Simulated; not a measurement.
The flerovium anion Fl- inside a hard spherical wall (all orbitals vanish at R), configuration held at [Rn] 5f14 6d10 7s2 7p3 and not refilled when levels cross. Calculated with a radial shooting solver on a logarithmic mesh with Libxc functionals: scalar-relativistic Kohn-Sham, LDA (Slater exchange, VWN5 correlation), spin-polarised, spherical densities, point nucleus; open shells are filled with parallel spins first (spin-orbit coupling, left out, can overturn this in heavy ions). Eigenvalues in eV for spin up, with the zero of energy where the potential of the charges vanishes at infinity; a dash marks a level that is unbound or too diffuse for the functional's potential to be trusted. A positive occupied level is held by the wall or, in an anion where self-interaction has pushed it up, behind a barrier. The pressure on the wall is -dE/dV.

R (bohr) = 20: E (hartree) -49411.6119; kinetic (hartree) 68150.406; e(6p) -72.163; e(6d) -11.846; e(7s) -10.910; e(7p) 0.837; e(7d, empty) 2.521; e(6f, empty) 3.058; pressure (GPa) 0.000228
R (bohr) = 15: E (hartree) -49411.6112; kinetic (hartree) 68150.409; e(6p) -72.052; e(6d) -11.736; e(7s) -10.804; e(7p) 0.923; e(7d, empty) 3.390; e(6f, empty) 4.426; pressure (GPa) 0.00379
R (bohr) = 12: E (hartree) -49411.6085; kinetic (hartree) 68150.421; e(6p) -71.798; e(6d) -11.485; e(7s) -10.565; e(7p) 1.117; e(7d, empty) 4.353; e(6f, empty) 5.996; pressure (GPa) 0.0300
R (bohr) = 10: E (hartree) -49411.6014; kinetic (hartree) 68150.451; e(6p) -71.360; e(6d) -11.054; e(7s) -10.161; e(7p) 1.459; e(7d, empty) 5.509; e(6f, empty) 7.795; pressure (GPa) 0.147
R (bohr) = 7: E (hartree) -49411.5378; kinetic (hartree) 68150.690; e(6p) -69.458; e(6d) -9.207; e(7s) -8.489; e(7p) 3.170; e(7d, empty) 9.847; e(6f, empty) 13.422; pressure (GPa) 2.55
R (bohr) = 5: E (hartree) -49411.2314; kinetic (hartree) 68151.884; e(6p) -65.527; e(6d) -5.528; e(7s) -5.207; e(7p) 7.890; e(7d, empty) 19.994; e(6f, empty) 22.675; pressure (GPa) 34.2
R (bohr) = 4: E (hartree) -49410.4857; kinetic (hartree) 68155.078; e(6p) -60.087; e(6d) -0.602; e(7s) -0.371; e(7p) 15.786; e(7d, empty) 34.892; e(6f, empty) 32.761; pressure (GPa) 203
R (bohr) = 3.5: E (hartree) -49409.4275; kinetic (hartree) 68159.642; e(6p) -54.585; e(6d) 4.428; e(7s) 5.136; e(7p) 24.736; e(7d, empty) 50.181; e(6f, empty) 41.760; pressure (GPa) 593
R (bohr) = 2: E (hartree) -49378.4164; kinetic (hartree) 68278.300; e(6p) 8.815; e(6d) 76.724; e(7s) 113.04; e(7p) 182.60; e(7d, empty) 259.81; e(6f, empty) 150.91; pressure (GPa) 44900
R (bohr) = 1.5: E (hartree) -49290.3014; kinetic (hartree) 68583.304; e(6p) 116.46; e(6d) 216.35; e(7s) 351.90; e(7p) 485.88; e(7d, empty) 609.35; e(6f, empty) 335.18; pressure (GPa) 368000

Cost: 10 timed runs behind this needed 0.37 to 0.46 s of wall time each (median 0.42 s), on one thread (processor not recorded).
